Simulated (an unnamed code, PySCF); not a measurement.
Reaction R1 + 2 R2 → P1, each structure at its B3LYP-D3(BJ)/def2-SVP stationary point, reached from a drawn start (curvature not checked).
R1: H6O6Si2 (SMILES O[Si](O)(O)[Si](O)(O)O), charge 0, multiplicity 1.
P1, F2H8O6Si2 (SMILES F.F.O[Si](O)(O)[Si](O)(O)O) (charge 0, multiplicity 1, Z-matrix in Å and degrees):
```
Si
O 1 1.6439
H 2 0.9663 1 117.50
O 1 1.6546 2 110.40 3 -45.82
H 4 0.9696 1 113.75 2 163.98
O 1 1.7006 2 113.47 3 70.73
H 6 0.9880 1 113.24 2 63.35
F 7 1.6742 6 159.57 1 21.95
H 8 0.9685 7 102.31 6 17.59
O 9 1.5453 8 165.89 7 -2.20
H 10 0.9677 9 123.77 8 168.99
Si 10 1.7002 11 117.01 9 171.59
O 12 1.6508 10 112.45 11 -80.22
H 13 0.9761 12 116.12 10 -95.68
O 12 1.6548 13 107.97 14 150.98
H 15 0.9651 12 115.79 13 -30.11
H 6 1.5304 7 117.80 8 -95.61
F 17 0.9800 6 158.04 7 121.43
```
R2: HF (SMILES F), charge 0, multiplicity 1.

P less R. No zero-point or thermal terms. One arrangement of each flexible species, with no search for the lowest. No counterpoise correction.

Cores are frozen in the correlated methods.

Run with the unnamed code with Gaussian orbitals; PySCF for the D3/D4 terms. Each number belongs to the level named beside it.

| level | reaction energy (eV) |
|---|---|
| HF/cc-pV(D+d)Z | -1.035 |
| HF/cc-pV(T+d)Z | -0.645 |
| PBE-D4/def2-TZVPP | -1.411 |
| r2SCAN/def2-TZVPP | -1.333 |
| B3LYP/def2-TZVPP | -1.102 |
| PBE0/def2-TZVPP | -1.194 |
| MP2/cc-pV(T+d)Z | -1.306 |
| MP2/cc-pV(Q+d)Z | -1.162 |
| SCS-MP2/cc-pV(Q+d)Z | [?] |

**Question.** Complete the blanks.

**Answer.** 
- SCS-MP2/cc-pV(Q+d)Z, reaction energy (eV): -1.011
